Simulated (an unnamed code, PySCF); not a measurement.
B3LYP/LANL2DZ with its ECPs against CCSD(T) for [GeI]+. Each level is taken at its own relaxed geometries (PySCF for B3LYP/LANL2DZ with its ECPs; the unnamed code for the rest; where no basis is named, def2-TZVP with def2 ECPs; correlated levels with the program's default frozen cores; DFT functionals carry a dispersion term only where D3 is named; B3LYP without a tag has the VWN-RPA local term).

The structure compared is the lowest at CCSD(T) among those that both levels reach and that pass the checks made (modes over 15 cm⁻¹, clear bonding, no singlet with degenerate open orbitals and, where defined, T1 under 0.022 for singlets or 0.03 for open shells and <S²> within 0.1 of the pure value). Its geometry at CCSD(T):

```xyz
2

Ge     0.0369    -0.0686    -1.1964
I     -0.0369     0.0686     1.1964
```
Charge +1, spin multiplicity 1.

| quantity | B3LYP/LANL2DZ with its ECPs | r2SCANh | CAM-B3LYP | MP2 | CCSD(T) |
|---|---|---|---|---|---|
| mean I–Ge bond of the singlet (Å) | ? | 2.395 | 2.392 | 2.378 | 2.398 |
| highest mode of the singlet (cm⁻¹) | ? | 309 | 311 | 323 | 309 |

**Question.** Estimate the withheld B3LYP/LANL2DZ with its ECPs values from the levels shown.

**Answer.** 
- mean I–Ge bond of the singlet (Å), B3LYP/LANL2DZ with its ECPs: 2.518
- highest mode of the singlet (cm⁻¹), B3LYP/LANL2DZ with its ECPs: 262

B3LYP/LANL2DZ with its ECPs − CCSD(T): mean I–Ge bond of the singlet (Å) +0.120; highest mode of the singlet (cm⁻¹) -48.

Singlets are restricted at B3LYP/LANL2DZ with its ECPs, MP2, CCSD(T). Singlets are unrestricted at r2SCANh, CAM-B3LYP. CCSD(T) started from a stationary point reached with r2SCANh/def2-TZVP with def2 ECPs; MP2 started from a stationary point reached with r2SCANh/def2-TZVP with def2 ECPs. Multiplicity 3 is left out (unconverged or unlike at the two levels, or too high above the lowest end found). 

CCSD(T) is a level with limits of its own, so these are differences from it and not errors. Atoms up to krypton are treated without relativity. Differences are taken before rounding.
Spin–orbit coupling is left out, which matters for heavy atoms.
CCSD(T): Frozen orbitals beyond the core potentials: 13.
Bonds are judged by distance (1.2 times the sum of covalent radii, 1.32 for bridging hydrogen, 1.5 where pieces are held stiffly; atoms across a flat four-ring of two O, N, S or halogen bridges, and doubly bridged s-block atoms, are not joined).
